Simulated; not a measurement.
Computed with an electronic-structure code on PBE0-D4/def2-TZVP structures; ΔE is electronic, products minus reactants. CCSD(T)/CBS adds triple-zeta CCSD(T) − MP2 to the extrapolated MP2 energy (def2 sets, frozen cores). This one scheme is used for every species. Functionals use def2-TZVPP. Each species was taken in one conformer, which may not be the lowest.

Reaction (substitution at a C–B bond): `CBN[SiH2]C` + `N=CO` → `COC=N` + `BN[SiH2]C`

CCSD(T)/CBS gives +87.9 kJ/mol.

Another level gave +92.6 kJ/mol. Which?
A. B97M-V/def2-TZVPP
B. HF/def2-TZVPP
C. BHLYP-D4/def2-TZVPP
D. ωB97M-V/def2-TZVPP

A. B97M-V 92.6, BHLYP-D4 84.3, HF/def2-TZVPP 74.4, ωB97M-V 88.4 kJ/mol.

Largest T1 diagnostic among the species: 0.014.

Leaving LDA and LC-ωPBE aside and taking each functional with its dispersion term where it has one, the values, not all of them listed here, spread over 10.4 kJ/mol, from BLYP-D4 to B97M-V. LDA lies +4.2 kJ/mol from PBE without D4. The D4 term adds +3.8 kJ/mol with B3LYP and +2.4 kJ/mol with PBE0; it sums over pairs of atoms, weighted by their polarisabilities, and B3LYP, whose exchange is more repulsive, gets the larger term. In def2-TZVPP, CCSD(T) changes the Hartree–Fock value by +10.8 kJ/mol (the triples alone add +0.1 kJ/mol) and MP2 changes it by +15.0 kJ/mol.

B3LYP here is the variant with VWN-RPA as its local correlation; programs differ in this.

CCSD(T)/CBS has its own doubt, a few kJ/mol and more with outer-core shells, so smaller differences from it don't rank the levels.

Wall times of runs on species here (6 to 15 atoms): BLYP-D4/def2-TZVPP single point (4 runs), 0.75 to 3.6 s each; BHLYP-D4/def2-TZVPP single point (4 runs), 0.9 to 4.3 s each; wB97M-V/def2-TZVPP single point (4 runs), 3.4 to 15 s each; PBE0-D4/def2-TZVP vibrational analysis (4 runs), 23 s to 3.8 min each. They ran on 2 to 4 threads of Arm Neoverse V1 or Arm Neoverse V2 (where recorded). Some hosts were shared, and the program was a development build.
